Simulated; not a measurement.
Cl5Ta, charge +1, doublet, geometry from GFN2-xTB (such geometries of metal compounds can be far from the true shape) (the multiplicity is a formal guess) (core potentials on Ta). Base run: R2SCAN/def2-SVP.

The program was given this input:
Input:
```yaml
crystal:
  periodic: [false, false, false]
  atoms:
    - {symbol: Ta, position_ang: [-0.14669196, 0.07679948, -0.00835459]}
    - {symbol: Cl, position_ang: [1.88890779, -0.82626700, 1.17151376]}
    - {symbol: Cl, position_ang: [-1.41439226, 0.47835746, -1.79518920]}
    - {symbol: Cl, position_ang: [0.20010152, 2.10149858, 0.79043870]}
    - {symbol: Cl, position_ang: [1.45554017, -0.99023318, -1.40972975]}
    - {symbol: Cl, position_ang: [-1.50024469, -1.09314185, 1.27884206]}
basis:
  gaussian:
    orbitals: def2-SVP
hamiltonian:
  xc: r2scan
total_charge: 1
magnetization: {spin_polarized: true, initial_magnetization: 1}
```

The base run was repeated with changes; each row names its change, and settings that it needs were set with it.

```tsv
change	ΔE vs base (kcal/mol)	<S^2>	outcome
base	0.000	0.755	converged
charge = 3; multiplicity = 2	-	-	cut at the time limit
charge = 0; multiplicity = 1	-207.3	0.000	converged
charge = 1; multiplicity = 4	91.6	3.757	converged
reference = restricted open-shell	0.90	0.750	converged
charge = 1; multiplicity = 4; reference = restricted open-shell	-	-	cut at the time limit
charge = 2; multiplicity = 3	374.5	2.010	converged
charge = 2; multiplicity = 1	374.9	0.000	converged
```

All states are at the same geometry, so the differences are vertical. Another spin state of an ion may lie lower. Anions depend strongly on diffuse functions, and one that lies above the neutral species isn't bound at this level. A row whose <S^2> is well above S(S+1) is a mixture of spin states.
